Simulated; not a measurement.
The numbers below are computed, except where a source is named.
Cr XVII, 8 electrons, occupied as [He] 2s2 2p2 3p2 (not the ground configuration). Level of theory: Dirac Kohn-Sham, LDA (Slater exchange, Perdew-Wang correlation), spin-unpolarised, spherical densities, finite nucleus; open shells are shared between the two j in proportion to 2j + 1; Fermi nuclear charge, rms radius 3.6452 fm (a radial shooting solver on a logarithmic mesh with Libxc functionals).

Unscreened Slater integrals over Kohn-Sham orbitals (eV). Large and small components are both included.

integral          value
F0(3p3/2,3p3/2)  37.926
F2(3p3/2,3p3/2)  19.120
F0(3p3/2,3p1/2)  38.035
G2(3p3/2,3p1/2)  19.150
F0(3p3/2,2p3/2)  50.092
F2(3p3/2,2p3/2)  12.810
G0(3p3/2,2p3/2)  5.0685
G2(3p3/2,2p3/2)  5.5931
F0(3p3/2,2p1/2)  50.189
G2(3p3/2,2p1/2)  5.5739
F0(3p1/2,3p1/2)  38.144
F0(3p1/2,2p3/2)  50.336
G2(3p1/2,2p3/2)  5.5754
F0(3p1/2,2p1/2)  50.434
G0(3p1/2,2p1/2)  5.1301
F0(2p3/2,2p3/2)  104.34
F2(2p3/2,2p3/2)  49.821
F0(2p3/2,2p1/2)  104.88
G2(2p3/2,2p1/2)  49.758
F0(2p1/2,2p1/2)  105.43

Run time: the calculation behind this took 0.04 s (wall time) on one thread (processor not recorded).
